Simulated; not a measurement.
Q: Cf3+, configuration [Xe] 4f14 5d10 5f9 6s1 6p6 7s1 (not the ground configuration). Calculated with a radial shooting solver on a logarithmic mesh with Libxc functionals: scalar-relativistic Kohn-Sham, r2SCAN, spin-unpolarised, spherical densities, finite nucleus; meta-GGA in the generalised Kohn-Sham scheme; Fermi nuclear charge, rms radius 5.84 fm (estimated from 0.836 A^(1/3) + 0.57 fm). Some entries of the table are withheld. Estimate them.

orbital  occ.  eigenvalue (hartree)  r(max) (bohr)  <r^2> (bohr^2)
1s          2                   (1)       0.007210       0.0002180
2s          2             -958.0627        0.04368        0.003226
2p          6             -777.3564        0.03806        0.002992
3s          2             -248.3148         0.1241         0.02067
3p          6             -198.7343         0.1285         0.02277
3d         10             -159.6876         0.1055         0.01910
4s          2             -66.85121         0.2757         0.09407
4p          6             -50.65011         0.2975          0.1116
4d         10             -35.70257            (2)          0.1210
4f         14             -20.41898         0.2582             (3)
5s          2             -16.28984         0.5649          0.3904
5p          6             -11.15704         0.6299          0.4997
5d         10              -6.07688         0.7028          0.6748
6s          1              -3.35317          1.181           1.831
6p          6              -2.08651          1.411           2.747
5f          9              -1.42192         0.8591           1.434
6d          0              -0.95817          1.899           5.660
7s          1              -0.93820          2.730           9.631
7p          0              -0.65680          3.371           13.91

A: 
(1) 1s eigenvalue (hartree): -4985.761
(2) 4d r(max) (bohr): 0.3001
(3) 4f <r^2> (bohr^2): 0.1159

Run time: the calculation behind this needed 0.23 s (wall time) on one thread (processor not recorded).
